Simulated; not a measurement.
Reactions of `[CH3][Al]([SiH3])[SiH3]`.

Program: an electronic-structure code. Geometries: PBE0-D4/def2-TZVP. ΔE: electronic, gas phase. CCSD(T)/CBS is the MP2 limit (def2-TZVPP, def2-QZVPP) plus CCSD(T) − MP2 in def2-TZVPP, frozen cores. For As, Se outer-core shells are correlated without core-valence functions, which leaves a few kJ/mol of doubt a bond. Scalar relativity is left out up to krypton. One conformer a species, not always the lowest.

(1) Order these by ΔE at CCSD(T)/CBS, lowest first. (Best estimate.)
A. `[CH3][Al]([SiH3])[SiH3]` + `C[SiH2]N` → `C[SiH2]N[SiH3]` + `[CH3][AlH][SiH3]`
B. `[CH3][Al]([SiH3])[SiH3]` + `CO[AsH2]` → `CO[AsH][SiH3]` + `[CH3][AlH][SiH3]`
C. `[CH3][Al]([SiH3])[SiH3]` + `N[SiH2][SeH]` → `N[SiH]([SiH3])[SeH]` + `[CH3][AlH][SiH3]`
D. `[CH3][Al]([SiH3])[SiH3]` + `[CH3][AlH][OH]` → `[CH3][AlH][O][SiH3]` + `[CH3][AlH][SiH3]`
E. `[CH3][Al]([SiH3])[SiH3]` + `FBN[SiH3]` → `FBN([SiH3])[SiH3]` + `[CH3][AlH][SiH3]`

Largest T1 diagnostic: 0.013, for `[CH3][Al]([SiH3])[SiH3]`.

Answers

(1) D (-97.8 kJ/mol), A (-47.0 kJ/mol), E (-36.9 kJ/mol), B (-6.5 kJ/mol), C (+14.1 kJ/mol).

Wall times of runs on species here: PBE0-D4/def2-TZVP vibrational analysis (12 runs), 58 s to 13 min each. They ran on 2 to 4 threads of various AMD EPYC, Arm Neoverse and Intel Xeon processors (where recorded), plus one NVIDIA H100 GPU for one of the runs. Some shared hosts and GPUs; development build.
